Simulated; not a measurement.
Relaxations of different proposals for one formula. Ge2H10Si2, drawn as [SiH3][GeH]([SiH3])[GeH3]. Multiplicity 1 throughout.

Atoms are numbered as in this geometry, which each start damages in one way:

```xyz
14

Si    -0.1480     2.1563     0.3593
Ge    -0.2151     0.0717    -0.6372
Si    -1.7165    -1.2651     0.5038
Ge     1.9587    -0.9205    -0.5326
H     -1.4853     2.7650     0.3067
H      0.8135     3.0081    -0.3561
H      0.2715     2.0093     1.7608
H     -0.6565     0.2116    -2.1162
H     -3.0522    -0.6528     0.4510
H     -1.7557    -2.5962    -0.1194
H     -1.2865    -1.3892     1.9043
H      2.3865    -1.0539     0.9511
H      2.9708    -0.0206    -1.2864
H      1.9149    -2.3238    -1.1891
```
Charge 0, spin multiplicity 1.

Method: B3LYP (VWN5)/def2-TZVP, restricted.

|  | start | first stationary point | final structure | point group | ΔE (kcal/mol) |
|---|---|---|---|---|---|
| A | all coordinates scaled by 1.20 | minimum | same bonds | Cs | 0.0 |
| B | all coordinates scaled by 1.40 | minimum | same bonds | Cs | 0.0 |
| C | H5 moved onto Si3 | very flat minimum | complex of Ge2H6Si + H4Si (closest contact Ge···H 3.3 Å) | C1 | 52.0 |
| D | bond Si1-Ge2 stretched by 0.9 A | minimum | same bonds | Cs | 0.0 |
| E | positions of Si1 and Ge2 exchanged | minimum | [SiH3][SiH]([GeH3])[GeH3] | Cs | 7.4 |
| F | all coordinates scaled by 0.85 | minimum | same bonds | Cs | 0.0 |
| G | every atom displaced at random, sigma 0.10 A | minimum | same bonds | Cs | 0.0 |

ΔE is the electronic energy of the final structure above the lowest one found. Bonds are judged by distance (1.2 times the sum of covalent radii, 1.32 for bridging hydrogen, 1.5 where pieces are held stiffly; atoms across a flat four-ring of two O, N, S or halogen bridges, and doubly bridged s-block atoms, are not joined). These are local relaxations, not a global search.
C: Distances between the pieces and their soft modes are only loosely converged.
